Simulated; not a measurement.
Starting geometry of a relaxation: O2Zr, start arrangement: linear chain, atoms in the order O-O-Zr.

```xyz
3

O      0.0000     0.0000    -1.8149
O      0.0000     0.0000     0.0000
Zr     0.0000     0.0000     1.8149
```
Charge 0, spin multiplicity 1.

Question: Where does a relaxation with PBE/def2-TZVP with def2 ECPs, restricted as run take it?

Answer: After 7 energy evaluations the energy has fallen by 43.6 kcal/mol and the atoms rearrange to a network that is a linear chain O–O–Zr. Against the start: Newly counted as bonds: O1–O2 (1.81 → 1.29 Å). The end point (C∞v): minimum.

Final geometry:
Distances (Å): O1–O2 1.291, O2–Zr3 1.806; angles (°): O1–O2–Zr3 180.0.

Another start of this set ends 138.2 kcal/mol lower at this level (a bent chain O–Zr–O; C2v). Spin–orbit coupling is left out, which matters for heavy atoms. The multiplicity was held at 1; other spin states were not compared, and one may lie lower. Bonds are judged by distance (1.2 times the sum of covalent radii, 1.32 for bridging hydrogen, 1.5 where pieces are held stiffly; atoms across a flat four-ring of two O, N, S or halogen bridges, and doubly bridged s-block atoms, are not joined).
